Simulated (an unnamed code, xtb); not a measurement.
One start, two levels: ClH6Si3 (charge +1), drawn as [SiH3][SiH2][SiH+]Cl.

```xyz
10

Si    -0.0895     1.6661    -1.1401
Si     0.5097    -0.4382    -0.6981
Si    -0.1620    -0.9662     1.3642
Cl    -2.1086     2.2122    -1.0552
H      0.9346     2.6720    -1.4582
H      1.9717    -0.5646    -0.7889
H     -0.1271    -1.3429    -1.6665
H      0.4752    -0.0592     2.3301
H     -1.6231    -0.8247     1.4491
H      0.2190    -2.3544     1.6636
```
Charge +1, spin multiplicity 1.

With GFN2-xTB as run in xtb the first stationary point (very flat minimum (lowest mode 15 cm⁻¹; its symmetry is not resolved)) lies 12.4 kcal/mol below the start; the intended bonds are there; point group C1.

Task: What does PBE0-D3(BJ)/def2-TZVP, restricted in the unnamed code give from the same start?

Result: The same connectivity: the first stationary point (minimum) lies 11.9 kcal/mol below the start; the intended bonds are there; point group C1.
Distances (Å): Si1–Si2 2.324, Si1–Cl4 1.978, Si1–H5 1.481, Si2–Si3 2.375, Si2–H6 1.483, Si2–H7 1.482, Si3–H8 1.481, Si3–H9 1.480, Si3–H10 1.480; angles (°): Si2–Si1–Cl4 121.1, Si2–Si1–H5 127.8, Cl4–Si1–H5 110.7, Si1–Si2–Si3 102.2, Si1–Si2–H6 102.5, Si1–Si2–H7 103.2, Si3–Si2–H6 115.7, Si3–Si2–H7 116.0, H6–Si2–H7 114.4, Si2–Si3–H8 106.8, Si2–Si3–H9 106.3, Si2–Si3–H10 104.3, H8–Si3–H9 112.2, H8–Si3–H10 113.0 (the first ones only). PBE0-D3(BJ): Another start of this set ends 16.7 kcal/mol lower at this level ([SiH2]1[SiH2][Cl+][SiH2]1; C2v). Bonds are judged by distance (1.2 times the sum of covalent radii, 1.32 for bridging hydrogen, 1.5 where pieces are held stiffly; atoms across a flat four-ring of two O, N, S or halogen bridges, and doubly bridged s-block atoms, are not joined).
